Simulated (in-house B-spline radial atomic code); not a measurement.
Whole-atom quantities along the 24-electron series, configuration [Ar] 3d6. Computed with a B-spline radial code for spherical atoms: non-relativistic Hartree-Fock, average of the configuration, point nuclei.

This level leaves out relativity, spin-orbit splitting included, which matters for heavy ions.

```tsv
ion	Z	E/Z² (Eh)	Σ<r²> (bohr²)	n(0)/Z³ (bohr⁻³)	Lamb diamagnetic shielding (ppm)	repulsion over attraction
Tm45+	69	-2.3856	0.75534	0.71223	6289.52	0.070906
Yb46+	70	-2.3908	0.72965	0.71259	6388.16	0.069968
Lu47+	71	-2.3958	0.70526	0.71294	6486.79	0.069054
Hf48+	72	-2.4008	0.68207	0.71328	6585.42	0.068163
Ta49+	73	-2.4056	0.66002	0.71361	6684.05	0.067295
W50+	74	-2.4103	0.63902	0.71394	6782.68	0.066448
Re51+	75	-2.4149	0.61902	0.71426	6881.31	0.065622
Os52+	76	-2.4193	0.59994	0.71457	6979.94	0.064816
Ir53+	77	-2.4237	0.58174	0.71487	7078.56	0.064029
Pt54+	78	-2.4279	0.56435	0.71516	7177.19	0.06326
Au55+	79	-2.4321	0.54774	0.71545	7275.82	0.06251
Hg56+	80	-2.4362	0.53185	0.71573	7374.44	0.061777
Tl57+	81	-2.4401	0.51664	0.71601	7473.07	0.061061
Pb58+	82	-2.444	0.50209	0.71628	7571.69	0.060361
Bi59+	83	-2.4478	0.48814	0.71654	7670.31	0.059677
Po60+	84	-2.4515	0.47476	0.7168	7768.94	0.059007
At61+	85	-2.4551	0.46193	0.71705	7867.56	0.058353
Rn62+	86	-2.4586	0.44961	0.71729	7966.18	0.057713
Fr63+	87	-2.4621	0.43779	0.71753	8064.81	0.057086
Ra64+	88	-2.4655	0.42642	0.71777	8163.43	0.056473
Ac65+	89	-2.4688	0.41549	0.718	8262.05	0.055873
Th66+	90	-2.4721	0.40498	0.71823	8360.67	0.055285
Pa67+	91	-2.4752	0.39486	0.71845	8459.29	0.054709
U68+	92	-2.4784	0.38512	0.71866	8557.92	0.054145
Np69+	93	-2.4814	0.37574	0.71888	8656.54	0.053593
```

Question: With what power of Z does the column «Σ<r²> (bohr²)» change over this range?

Answer: A fit of the logarithm of its size against log Z from Z = 69 to 93 has slope -2.34. Unscreened non-relativistic hydrogenic orbitals would give -2.

Time and hardware: 25 timed runs behind this took 0.03 to 0.13 s of wall time each (median 0.05 s), on one thread (processor not recorded).
